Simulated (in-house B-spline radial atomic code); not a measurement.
Whole-atom quantities along the 104-electron series, configuration [Rn] 5f14 6d4. Computed with a B-spline radial code for spherical atoms: non-relativistic Hartree-Fock, average of the configuration, point nuclei.

For ions that NIST doesn't list, the configuration is carried over from the isoelectronic series.

This level leaves out relativity, spin-orbit splitting included, which matters for heavy ions.

```tsv
ion	Z	E/Z² (Eh)	Σ<r²> (bohr²)	n(0)/Z³ (bohr⁻³)	Lamb diamagnetic shielding (ppm)	repulsion over attraction
Bh3+	107	-3.2084	54.331	0.72531	14439.1	0.15595
Hs4+	108	?	?	?	?	?
Mt5+	109	?	?	?	?	?
Ds6+	110	-3.2411	43.234	0.72598	14960.3	0.15398
Rg7+	111	-3.2517	40.594	0.7262	15133.5	0.15328
Cn8+	112	-3.2623	38.274	0.72642	15306.5	0.15257
Fl10+	114	-3.283	34.356	0.72684	15652	0.15111
Mc11+	115	-3.2932	32.678	0.72705	15824.5	0.15037
Lv12+	116	-3.3033	31.15	0.72725	15996.9	0.14963
Ts13+	117	?	?	?	?	?
Og14+	118	-3.3231	28.462	0.72766	16341.5	0.14812
```

Q: Fill in the row of Hs4+.

A: E/Z² (Eh): -3.2194; Σ<r²> (bohr²): 49.901; n(0)/Z³ (bohr⁻³): 0.72554; Lamb diamagnetic shielding (ppm): 14613.2; repulsion over attraction: 0.15532.

Q: Fill in the row of Mt5+.

A: E/Z² (Eh): -3.2303; Σ<r²> (bohr²): 46.287; n(0)/Z³ (bohr⁻³): 0.72576; Lamb diamagnetic shielding (ppm): 14786.9; repulsion over attraction: 0.15466.

Q: Fill in the row of Ts13+.

A: E/Z² (Eh): -3.3133; Σ<r²> (bohr²): 29.75; n(0)/Z³ (bohr⁻³): 0.72745; Lamb diamagnetic shielding (ppm): 16169.2; repulsion over attraction: 0.14888.

Q: With what power of Z does the column «Σ<r²> (bohr²)» change over this range?

A: A fit of the logarithm of its size against log Z from Z = 107 to 118 has slope -6.48. Unscreened non-relativistic hydrogenic orbitals would give -2.

Cost: 11 timed runs behind this took 0.09 to 0.17 s of wall time each (median 0.12 s), on one thread (processor not recorded).
